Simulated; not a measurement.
Lr II, 102 electrons, occupied as [Xe] 4f14 5d10 5f14 6s1 6p6 7s2 6f1 (not the ground configuration). All-electron calculation, Dirac Kohn-Sham, BLYP, spin-unpolarised, spherical densities, point nucleus; open shells fill j = l - 1/2 first. Program: a radial shooting solver on a logarithmic mesh with Libxc functionals.

Radial electron density D(r) = 4 pi r^2 rho(r):

| r (bohr) | D(r) (e/bohr) |
|---|---|
| 0.001635 | 75.38 |
| 0.001949 | 89.00 |
| 0.002306 | 103.1 |
| 0.00275 | 118.5 |
| 0.003253 | 133.2 |
| 0.003879 | 147.7 |
| 0.004625 | 159.9 |
| 0.005471 | 168.3 |
| 0.006524 | 172.5 |
| 0.007717 | 171.8 |
| 0.009203 | 166.4 |
| 0.01097 | 158.2 |
| 0.01298 | 150.9 |
| 0.01548 | 147.8 |
| 0.01831 | 152.6 |
| 0.02183 | 166.3 |
| 0.02604 | 185.1 |
| 0.0308 | 200.2 |
| 0.03673 | 204.6 |
| 0.04344 | 194.8 |
| 0.0518 | 177.3 |
| 0.06128 | 167.6 |
| 0.07307 | 175.8 |
| 0.08714 | 195.8 |
| 0.1031 | 204.2 |
| 0.1229 | 185.4 |
| 0.1454 | 153.0 |
| 0.1734 | 135.3 |
| 0.2067 | 145.3 |
| 0.2446 | 154.9 |
| 0.2916 | 135.7 |
| 0.345 | 96.48 |
| 0.4114 | 65.15 |
| 0.4866 | 57.01 |
| 0.5803 | 57.13 |
| 0.6919 | 50.96 |
| 0.8185 | 39.52 |
| 0.976 | 28.00 |
| 1.155 | 19.61 |
| 1.377 | 12.80 |
| 1.642 | 7.582 |
| 1.942 | 4.264 |
| 2.316 | 2.360 |
| 2.739 | 1.443 |
| 3.267 | 0.8669 |
| 3.895 | 0.4729 |
| 4.608 | 0.2552 |
| 5.494 | 0.1657 |
| 6.5 | 0.1463 |
| 7.75 | 0.1337 |
| 9.168 | 0.1041 |
| 10.93 | 0.06192 |
| 13.04 | 0.02687 |
| 15.42 | 0.008604 |
| 18.39 | 0.001718 |
| 21.75 | 0.0002317 |

D(r) has 5 maxima, at r = 0.00690, 0.0353, 0.101, 0.243, 0.553 bohr, and minima at 0.0152, 0.0623, 0.175, 0.494 bohr, inside which lie 2.14, 10.72, 30.24, 63.71 electrons.

Time and hardware: the run behind this needed 0.2 s (wall time) on one thread (processor not recorded).
